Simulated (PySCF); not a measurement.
# What settings do to a single point of [Tl(CN)2]+

The sound run of [Tl(CN)2]+ (singlet) uses PySCF 2.14.0, RKS BP86, Tl def2-SVP with ECP60, C def2-SVP, N def2-SVP; non-relativistic Hamiltonian with scalar-relativistic core potentials where named; density fitting; no spin-orbit coupling, grid (50, 194), threshold 1e-8 Eh and 55 cycles, at the relaxed geometry:

```xyz
5

Tl    0.0000    0.0000    0.6819
C     2.0531    0.0000    0.6830
N     3.2298    0.0000    0.6862
C    -2.0531    0.0000    0.6830
N    -3.2298    0.0000    0.6862
```

There Tl1 has a Mulliken charge of 0.73 e and the dipole about the centre of mass is 0.01 D. Each run below changes one thing and starts from free metal ions and neutral atoms unless it says otherwise; with 55 cycles, smearing, a level shift and second-order steps follow where DIIS fails, and their cycles count. Energy shifts count from the sound run.

```csv
change,outcome,cycles,energy shift (eV),largest force component (eV/Å),charge on Tl1 (e),dipole about the centre of mass (D)
threshold 0.001,converged,5,0.0003,0.02,0.72,0.01
```

Q: One further run converged with energy shift (eV) -0.0047, largest force component (eV/Å) 0.01, charge on Tl1 (e) 0.73, dipole about the centre of mass (D) 0.01. Which change was it?
A. start from the bare core Hamiltonian, limit 80 cycles
B. grid (99, 590)
C. charge changed by +4, spin kept, limit 68 cycles

A: B.

Q: And the other changes listed?

A: 
```json
{"change": "start from the bare core Hamiltonian, limit 80 cycles", "outcome": "converged", "cycles": "13", "energy shift (eV)": "0.0000", "largest force component (eV/Å)": "0.01", "charge on Tl1 (e)": "0.73", "dipole about the centre of mass (D)": "0.01"}
{"change": "charge changed by +4, spin kept, limit 68 cycles", "outcome": "not converged", "cycles": "68", "energy shift (eV)": "–", "largest force component (eV/Å)": "–", "charge on Tl1 (e)": "–", "dipole about the centre of mass (D)": "–"}
```

Forces carry noise of the integration grid, about 0.01 to 0.03 eV/Å.

Time and hardware: 6 timed runs behind this (inputs of 5 atoms; 1 unconverged or failed) lasted 1.8 to 32 s of wall time each (median 4.8 s), on 2 threads of Arm Neoverse V1. The hosts were shared with other jobs.
